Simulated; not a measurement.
These are frozen-core CCSD(T)/cc-pVTZ // PBE0-D4/def2-TZVP values and carry that method's errors.

Input:
```yaml
crystal:
  periodic: [false, false, false]
  atoms:
    - { symbol: C, position_ang: [1.158132, 0.091478, -0.008456] }
    - { symbol: Ge, position_ang: [-0.754339, -0.071364, 0.009095] }
    - { symbol: H, position_ang: [1.729693, 0.041546, -0.928466] }
    - { symbol: H, position_ang: [1.728334, 0.273689, 0.895324] }
    - { symbol: H, position_ang: [-1.233116, -0.486951, 1.409462] }
    - { symbol: H, position_ang: [-1.206239, -1.119146, -1.022788] }
    - { symbol: H, position_ang: [-1.422463, 1.270747, -0.354168] }
basis:
  gaussian: { orbitals: cc-pVTZ }
correlation:
  method: ccsd_t
magnetization:
  spin_polarized: true
  initial_magnetization: 1
```

Output:

```
WARN dft: RAYON_NUM_THREADS=2 ignored (pool sized by the plan → 2); use --threads N
Functional definition: HF
826 factors; integrals over basis functions are off by at most 1.2e-3 eV
mean field evaluation 1: about -57581.5569 eV, gradient 1.4e1 eV
mean field evaluation 2: about -57581.5608 eV, gradient 1.4e1 eV
mean field evaluation 4: about -57583.1700 eV, gradient 2.0e0 eV
mean field evaluation 8: about -57583.2121 eV, gradient 2.0e-3 eV
mean field evaluation 16: about -57583.2053 eV, gradient 2.8e-1 eV
mean field -57583.21206128 eV, -2116.1440119491 hartree, gradient 4.4e-6 eV, S^2 0.763031; 0 other end points of the search recorded, 0 dependent functions left out
10 core orbitals not correlated
reference -57583.21206128 eV, -2116.1440119491 hartree; 12, 11 occupied and 121, 122 virtual orbitals, 826 factors
second order -9.72682278 eV of doubles, -0.00000000 eV of singles
cycle   1  -10.29566927 eV  change   -5.7e-1 eV  update   7.7e-2
cycle   2  -10.66485143 eV  change   -3.7e-1 eV  update   2.5e-2
cycle   3  -10.71309967 eV  change   -4.8e-2 eV  update   1.1e-2
cycle   4  -10.71256587 eV  change    5.3e-4 eV  update   3.9e-3
cycle   5  -10.71256952 eV  change   -3.6e-6 eV  update   1.6e-3
cycle   6  -10.71237284 eV  change    2.0e-4 eV  update   5.9e-4
cycle   7  -10.71264013 eV  change   -2.7e-4 eV  update   2.4e-4
cycle   8  -10.71265739 eV  change   -1.7e-5 eV  update   7.6e-5
cycle   9  -10.71264676 eV  change    1.1e-5 eV  update   3.3e-5
cycle  10  -10.71263915 eV  change    7.6e-6 eV  update   1.1e-5
perturbative correction -0.38182847 eV, -0.0140319376 hartree
Total energy: -57594.30652890 eV, -2116.5517261141 hartree
```

Cost: about 40 core-seconds (a rough figure).
